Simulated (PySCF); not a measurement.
**Dipole polarisabilities along the noble gases**

Calculated with PySCF 2.14 for the ground configurations, without spin-orbit coupling: coupled response for Hartree-Fock and DFT, finite fields for MP2 and CCSD(T), with Ne 1s2; Ar [Ne]; Kr 3s2 3p6 3d10; Xe 4s2 4p6 4d10; Rn 5s2 5p6 5d10 frozen. Mean α in bohr³, C₆ of like pairs in atomic units.

| species | α UHF | α PBE | α PBE0 | α MP2 | α CCSD(T) | α recommended (Schwerdtfeger and Nagle) | C₆ UHF | C₆ PBE | C₆ PBE0 |
| --- | --- | --- | --- | --- | --- | --- | --- | --- | --- |
| Ne [Ne] (aug-cc-pVDZ, non-relativistic) | 1.832 | 2.139 | 2.032 | 1.989 | 1.980 | 2.661 | 4.121 | 4.796 | 4.571 |
| Ar [Ar] (aug-cc-pV(D+d)Z, non-relativistic) | 9.701 | 10.37 | 10.11 | 9.879 | 9.956 | 11.083 ± 0.007 | 56.34 | 60.80 | 59.06 |
| Kr [Kr] (aug-cc-pVDZ-PP with ECP10MDF, ECP) | 15.13 | 16.40 | 15.91 | 15.41 | 15.56 | 16.78 ± 0.02 | 115.7 | 127.4 | 122.9 |
| Xe [Xe] (aug-cc-pVDZ-PP with ECP28MDF, ECP) | 25.07 | 26.81 | 26.09 | 25.33 | 25.57 | 27.32 ± 0.2 | 260.2 | 281.4 | 272.5 |
| Rn [Rn] (aug-cc-pVDZ-PP with ECP60MDF, ECP) | 30.99 | 33.42 | 32.44 | 31.54 | 31.79 | 35 ± 2 | 364.9 | 400.0 | 385.8 |

Hartree-Fock lacks correlation. MP2 and CCSD(T) carry the error of the frozen core. All values carry a basis error.
